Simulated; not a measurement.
Species: neutral polonium. Configuration: [Hg] 6p4. Method: scalar-relativistic Kohn-Sham, LB94 model potential, spin-polarised, spherical densities, finite nucleus; open shells are filled with parallel spins first (spin-orbit coupling, left out, can overturn this in heavy ions); Fermi nuclear charge, rms radius 5.5628 fm; computed with a radial shooting solver on a logarithmic mesh with Libxc functionals.

Unscreened Slater integrals over Kohn-Sham orbitals (hartree). They are taken over the spin-up orbitals.

\begin{tabular}{lr}
integral & value \\ \hline
F0(6p,6p) & 0.32894 \\
F2(6p,6p) & 0.17466 \\
F0(6p,6s) & 0.37307 \\
G1(6p,6s) & 0.21894 \\
F0(6p,5d) & 0.41263 \\
F2(6p,5d) & 0.12242 \\
G1(6p,5d) & 0.042946 \\
G3(6p,5d) & 0.037105 \\
F0(6s,6s) & 0.44803 \\
F0(6s,5d) & 0.53309 \\
G2(6s,5d) & 0.10579 \\
F0(5d,5d) & 0.77408 \\
F2(5d,5d) & 0.40681 \\
F4(5d,5d) & 0.27314 \\
\end{tabular}

Derived for the open shells (J is the average intra-shell exchange parameter used in DFT+U). 6p: J = F2/5 = 0.03493 hartree.

Time and hardware: the run behind this took 3 s of wall time on one thread (processor not recorded).
